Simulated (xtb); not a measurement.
xtb input:

```bash
xtb mol.xyz --gfn 2 --ohess tight --chrg 1 --uhf 0
```
mol.xyz:
```
3

F     -1.20819745    -0.07032657     0.02733664
B      0.02931178     0.02432021    -0.03710990
F      1.18727431     0.05373863     0.00572549
```

Predict the final energy.

-10.19523 Eh (GFN2-xTB).
